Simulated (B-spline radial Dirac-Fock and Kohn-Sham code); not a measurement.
# Bh⁸⁺: eigenvalues, ΔSCF and the reference

System: Bh⁸⁺ in the configuration [Rn] 5f13 (tabulated as the ground configuration, which this calculation does not bear out).

The density-functional columns are spherical, spin-unpolarised Dirac-Kohn-Sham results without Breit or QED terms: −ε is minus the orbital energy of the initial state and ΔSCF the difference of two total energies. The reference in the last column comes from Dirac-Fock energy differences between relaxed states, corrected for Breit and QED terms. All numbers are from a radial atomic solver, in eV; a selection of levels is shown. For the 1s level of heavy atoms much of the gap between ΔSCF and the reference is the Breit and QED part, -1273.2 eV here; for other levels the error of the functional can be larger.

```
     level    LDA −ε  LDA ΔSCF  Dirac-Fock
    K (1s)  169240.7  170257.3    168960.6
   L1 (2s)   33724.8   33927.8     33903.1
L2 (2p1/2)   32794.2   33068.3     32857.8
L3 (2p3/2)   24412.9   24599.7     24575.4
   M1 (3s)    8994.4    9057.2      9133.1
M2 (3p1/2)    8545.2    8614.4      8649.1
M3 (3p3/2)    6540.3    6595.5      6653.6
M4 (3d3/2)    5832.3    5899.1      5918.5
M5 (3d5/2)    5470.0    5532.7      5561.6
   N1 (4s)    2575.4    2604.0      2662.0
N2 (4p1/2)    2359.4    2388.5      2432.0
N3 (4p3/2)    1798.6    1823.8      1869.9
N4 (4d3/2)    1459.5    1485.3      1514.0
N5 (4d5/2)    1364.7    1389.5      1418.8
   O1 (5s)     716.0     731.9       754.7
O2 (5p1/2)     622.1     637.8       654.0
O3 (5p3/2)     466.6     480.8       501.6
O4 (5d3/2)     329.0     342.7       353.1
O5 (5d5/2)     306.4     319.8       330.5
 O6,7 (5f)     145.1     157.0       155.0
   P1 (6s)     203.8     214.0       217.7
P2 (6p1/2)     171.5     181.2       179.9
P3 (6p3/2)     139.6     148.1       146.5
```
